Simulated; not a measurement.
In(PMe3)Cl3 (C₃H₉Cl₃InP) was relaxed with PBE0-D4 (def2-SVP) in these states: charge +1 doublet, neutral singlet. The geometries follow in no particular order.

In the def2 sets In takes a core potential; there is no spin–orbit coupling.

A:

```xyz
17

In   -2.4543    1.2040    0.0576
P     0.2690   -0.1335   -0.0058
C     0.7340   -0.2909    1.7172
C    -0.0150   -1.6992   -0.8290
C     1.2991    0.9998   -0.9353
H     1.7280   -0.7676    1.7864
H    -0.0125   -0.9076    2.2383
H     0.7681    0.7085    2.1749
H    -0.7462   -2.2836   -0.2518
H    -0.4107   -1.5105   -1.8376
H     0.9372   -2.2547   -0.8985
H     0.8763    1.1299   -1.9422
H     1.3245    1.9709   -0.4200
H     2.3218    0.5890   -1.0097
Cl   -1.2901    2.9180    1.1180
Cl   -3.0294   -0.6834    1.2945
Cl   -2.2997    1.0108   -2.2570
```

B:

```xyz
17

In    1.1382    1.1644    1.8102
P    -0.0738   -0.0690   -0.1111
C     0.6259    0.3734   -1.7281
C     0.0730   -1.8709    0.0679
C    -1.8455    0.3297   -0.1581
H     0.1364   -0.1698   -2.5505
H     1.7020    0.1448   -1.7128
H     0.5085    1.4575   -1.8741
H     1.1408   -2.1352    0.0574
H    -0.3405   -2.1564    1.0467
H    -0.4535   -2.4082   -0.7353
H    -2.2956    0.0297    0.7999
H    -1.9525    1.4200   -0.2600
H    -2.3594   -0.1785   -0.9879
Cl    0.5351    3.3976    1.3190
Cl    3.3668    0.5215    1.3426
Cl    0.0941    0.1494    3.6740
```

Judge from the bond lengths which geometry belongs to which state (an estimate).

A is the charge +1 doublet (In1–P2 3.035 Å, In1–Cl16 2.329 Å, In1–Cl17 2.328 Å); B is the neutral singlet (In1–P2 2.585 Å, In1–Cl16 2.366 Å, In1–Cl17 2.365 Å).

Time and hardware: of two timed runs behind this (PBE0-D4/def2-SVP relaxation; inputs of 17 atoms), the shorter took 86 s of wall time and the longer 3.1 min, on 4 threads of Intel Xeon at 2.5 GHz. Launch command: `dft run in.yaml --threads 4 --pin off --events-out ev --progress --plain --max-ram 4787MiB`. The hosts were shared with other jobs. The program was a development build.
